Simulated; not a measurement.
Species: Cf XCVI. Configuration: [He] 2s1 (the NIST ground configuration). All-electron calculation, non-relativistic Kohn-Sham, TPSS, spin-polarised, spherical densities, point nucleus; open shells are filled with parallel spins first (spin-orbit coupling, left out, can overturn this in heavy ions); meta-GGA in the generalised Kohn-Sham scheme; relativity is left out, which matters for an element this heavy. Program: a radial shooting solver on a logarithmic mesh with Libxc functionals.

Unscreened Slater integrals over Kohn-Sham orbitals (hartree). They are taken over the spin-up orbitals.

F0(2s,2s): 14.555
F0(2s,1s): 20.313
G0(2s,1s): 2.1062
F0(1s,1s): 61.010

Cost: the calculation behind this took 0.06 s (wall time) on one thread (processor not recorded).
